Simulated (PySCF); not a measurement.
Al(OH)3(PH3) (AlH₆O₃P), SMILES P.[OH][Al]([OH])[OH] (of its parts, which are bonded in the computed structure), neutral, multiplicity 1. Atoms are numbered in the order given.

```xyz
11

Al     0.0000     0.0000     0.7012
O      1.6435    -0.4515     0.9236
H      1.8727    -1.3088     1.2855
O     -1.2128    -1.1976     0.9236
H     -2.0698    -0.9674     1.2855
O     -0.4308     1.6491     0.9236
H      0.1971     2.2762     1.2855
P      0.0000     0.0000    -1.8375
H      0.2296    -1.2180    -2.5254
H      0.9400     0.8078    -2.5254
H     -1.1696     0.4102    -2.5254
```

Geometry optimised at PBE0-D3(BJ)/def2-SVP. The structure was generated by enumeration; whether it is a known compound was not checked. The values are those of a single conformer.

Calculation: B3LYP/pcSseg-1 in PySCF.

GIAO shieldings, no solvent; atoms alike by connectivity are averaged. δ = σ(ref) − σ: ¹⁷O against H2O (σ = 333.8 ppm); ¹H against TMS (σ = 31.68 ppm); ³¹P against PH3 (σ = 567.1 ppm), references at their B3LYP-D3(BJ)/def2-TZVP geometries, non-relativistic.

```csv
atoms,nucleus,count,δ (ppm)
"O2, O4, O6",¹⁷O,3,26.9
"H9, H10, H11",¹H,3,(withheld)
"H3, H5, H7",¹H,3,(withheld)
P8,³¹P,1,50.0
```

Task: Fill in the missing entries. (An estimate is asked for; the answer gives what the named calculation found.)

Result: 
- H9, H10, H11, δ (ppm): 3.24
- H3, H5, H7, δ (ppm): 1.18
